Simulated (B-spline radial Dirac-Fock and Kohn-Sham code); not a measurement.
# Characteristic X-ray lines: Ac¹⁹⁺

System: the Ac¹⁹⁺ ion, 1s2 2s2 2p6 3s2 3p6 3d10 4s2 4p6 4d10 4f14 5s2 5p6 5d2.

Level of theory: relaxed Dirac-Fock hole states (ΔSCF) with Breit and QED corrections and a finite nucleus; an atomic code on a B-spline grid. A line energy is the difference of two single-hole energies; the list is a selection of electric-dipole transitions between resolved j subshells. No correlation.

```
 line  energy (eV)  wavelength (Å)
 K-O3     106642.3         0.11626
 K-O2     106592.5         0.11632
 K-N3     105844.5         0.11714
 K-N2     105651.8         0.11735
 K-M3     102840.4         0.12056
 K-M2     102099.1         0.12144
 K-L3      90883.8         0.13642
 K-L2      87671.3         0.14142
L1-O3      19740.5         0.62807
L1-O2      19690.6         0.62966
L1-N3      18942.6         0.65453
L2-O1      18855.1         0.65756
L1-N2      18749.9         0.66125
L2-N4      18423.2         0.67298
L2-N1      17825.5         0.69554
L1-M3      15938.5         0.77789
L2-M4      15718.7         0.78877
L3-O1      15642.6         0.79260
L3-N5      15246.6         0.81319
L3-N4      15210.7         0.81511
L1-M2      15197.3         0.81583
L3-N1      14613.0         0.84845
L2-M1      14081.9         0.88045
L3-M5      12657.0         0.97957
L3-M4      12506.2         0.99138
L3-M1      10869.4          1.1407
M1-O3       4889.1          2.5359
M1-O2       4839.3          2.5620
M2-O1       4427.3          2.8005
M1-N3       4091.3          3.0304
```

Values without a named source are computed, but for edge energies of neutral atoms, which are taken from tables.
